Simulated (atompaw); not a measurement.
## Am: PAW (atompaw) pseudisation with PBE, scalar-relativistic reference atom.

- Element: Am
- Generator: atompaw 4.2.0.5
- Type: PAW
- Functional: PBE
- Relativity: scalar-relativistic
- Frozen core: [Xe] 4f14 5d10
- Valence charge: 17
- Reference configuration: 5f7 6s2 6p6 6d0 7s2 7p0
- Partial waves: 6s (bound); 7s (bound); 6p (bound); 7p (bound, empty); 6d (bound, empty); 6d channel at 3.55 Ry; 5f (bound); 5f channel at 2.5 Ry
- Local potential: troulliermartins scheme with l = 4 at 0 Ry, radius 2.90 bohr
- Core correction: smooth core density matched at 2.60 bohr
- Augmentation charge: besselshape compensation charge, radius 2.90 bohr; PAW radius 3.00 bohr; waves and projectors: bloechl

Problem. Does the generator finish with these settings?

Solution. Yes, a potential is produced.

Problem. Estimate the cutoffs (Ry, on a coarse ladder) from which the occupation-weighted sum of valence levels, in a spherical-Bessel basis at the reference potential, stays within 10 and 1 mRy of its value at 400 Ry.

Solution. 30 Ry and 35 Ry.

Problem. Does the potential have ghost states?

Solution. No extra level below or beside the all-electron valence levels (s, p, d, f tested).

Problem. Is the overlap operator S = 1 + Σ q|β⟩⟨β| positive definite (Bessel basis up to 400 Ry)?

Solution. Yes: its lowest eigenvalue is 0.48 (s channel).

Problem. Which valence shell sets the plane-wave cutoff?

Solution. 5f: its level needs 30 Ry to come within 1 mRy, against 21 Ry for 6s.

Cost: the atompaw run behind this needed 11 s of wall time on one thread (processor not recorded).
